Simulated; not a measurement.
Reactions of CH₆B₂OS (`BCSBO`).

Computed with an electronic-structure code on PBE0-D4/def2-TZVP structures; ΔE is electronic, products minus reactants. CCSD(T)/CBS is the MP2 limit (def2-TZVPP, def2-QZVPP) plus CCSD(T) − MP2 in def2-TZVPP, frozen cores. This one scheme is used for every species. Each species was taken in one conformer, which may not be the lowest. Close contacts that the SMILES don't draw, and that count in the energies: S···B 2.14 Å in `BCSBO`; O···B 1.66 Å in `BC(O)O`; B···O 1.72 Å in `BOC(B)O`.

Q: Order these by ΔE at CCSD(T)/CBS, lowest first. (Best estimate.)
A. `BCSBO` + H₂ → `CSBO` + BH₃
B. `BCSBO` + `FC1N[SiH2]1` → `BN1[SiH2]C1F` + `CSBO`
C. `BCSBO` + `C=CF` → `C=C(F)BO` + `BCS`
D. `BCSBO` + `F[SiH2][SiH3]` → `OB[SiH2][SiH2]F` + `BCS`
E. `BCSBO` + H₂S → `OBS` + `BCS`
F. `BCSBO` + HCl → `OBCl` + `BCS`
G. `BCSBO` + `BC(O)O` → `BOC(B)O` + `CSBO`

A: B (-101.1 kJ/mol), G (-89.6 kJ/mol), F (+8.7 kJ/mol), A (+18.3 kJ/mol), E (+33.4 kJ/mol), C (+75.3 kJ/mol), D (+118.6 kJ/mol).

Largest T1 diagnostic: 0.014, for `OB[SiH2][SiH2]F`.

Wall-clock times of runs on species here (2 to 11 atoms): PBE0-D4/def2-TZVPP single point (17 runs), 0.05 to 3.7 s each; PBE0-D4/def2-TZVP vibrational analysis (14 runs), 0.15 s to 2.2 min each. They ran on 2 to 4 threads of Arm Neoverse V1 or Arm Neoverse V2 (where recorded). Some hosts were shared, and the program was a development build.
